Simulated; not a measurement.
Reaction (redistribution): `C[Se][SnH3]` + `N#CS[SiH3]` → `[SiH3][S][SnH3]` + `C[Se]C#N`

Computed with an electronic-structure code on PBE0-D4/def2-TZVP structures; ΔE is electronic, products minus reactants. CBS: MP2 limit from def2 TZ/QZ plus the TZ coupled-cluster correction, frozen cores. Functionals use def2-TZVPP. HSE06 is defined as in plane-wave codes. def2 core potentials past Kr. For Se, Sn outer-core shells are correlated without core-valence functions, which leaves a few kJ/mol of doubt a bond. Scalar relativity is left out up to krypton.

`C[Se][SnH3]`:

```xyz
9

C    -1.550    0.632   -0.340
Se   -0.636   -0.973   -0.995
Sn    1.503   -0.656    0.301
H    -1.690    0.581    0.738
H    -0.996    1.527   -0.614
H    -2.522    0.646   -0.830
H     2.190    0.854   -0.111
H     2.539   -1.938   -0.124
H     1.161   -0.673    1.976
```

`N#CS[SiH3]`:

```xyz
7

N    -1.623    1.730    1.405
C    -1.352    0.652    1.089
S    -0.980   -0.928    0.645
Si    0.729   -0.418   -0.594
H     1.752    0.251    0.239
H     1.192   -1.738   -1.080
H     0.283    0.451   -1.705
```

`[SiH3][S][SnH3]`:

Cartesian coordinates in Å:
```
Si 1.207 0.276 1.185
S -0.834 -0.323 1.243
Sn -1.283 -0.302 -1.123
H 2.033 -0.687 0.409
H 1.681 0.320 2.590
H 1.361 1.619 0.564
H -2.912 -0.768 -1.268
H -0.235 -1.410 -1.886
H -1.019 1.275 -1.715
```

`C[Se]C#N`:

Cartesian coordinates in Å:
```
C 0.436 0.465 0.801
Se -0.885 -0.925 0.448
C -0.791 -0.843 -1.377
N -0.750 -0.809 -2.530
H 1.398 0.168 0.391
H 0.495 0.536 1.886
H 0.097 1.407 0.380
```

```tsv
species	HSE06 energy (Eh)
`C[Se][SnH3]`	-2657.25300
`N#CS[SiH3]`	-782.00159
`[SiH3][S][SnH3]`	-905.35803
`C[Se]C#N`	-2533.89744
```

**Question.** Work out ΔE.

**Answer.** ΔE = (-905.35803) + (-2533.89744) − (-2657.25300) − (-782.00159) = -0.00088 Eh = -2.3 kJ/mol. CCSD(T)/CBS gives -6.9 kJ/mol.

Largest T1 diagnostic among the species: 0.014.

At CCSD(T), def2-SVP lies +3.8 kJ/mol from the extrapolated value and def2-TZVPP −3.6 kJ/mol. In def2-TZVPP, CCSD(T) changes the Hartree–Fock value by −4.6 kJ/mol (the triples alone add −0.4 kJ/mol) and MP2 changes it by −3.9 kJ/mol. Leaving LDA and LC-ωPBE aside and taking each functional with its dispersion term where it has one, the values, not all of them listed here, spread over 10.9 kJ/mol, from B97M-V to BLYP-D4.

Wall times of runs on species here (7 to 9 atoms): BLYP-D4/def2-TZVPP single point (4 runs), 1.4 to 3.5 s each; LC-wPBE/def2-TZVPP single point (4 runs), 1.8 to 3.9 s each; CCSD(T)/def2-SVP single point (4 runs), 1.4 to 6 s each; B97M-V/def2-TZVPP single point (4 runs), 4.2 to 15 s each; CCSD(T)/def2-TZVPP single point (4 runs), 26 s to 2.3 min each; PBE0-D4/def2-TZVP vibrational analysis (4 runs), 85 s to 2.8 min each. They ran on 2 to 4 threads of various Arm Neoverse and Intel Xeon processors. The hosts were shared with other jobs. The program was a development build.
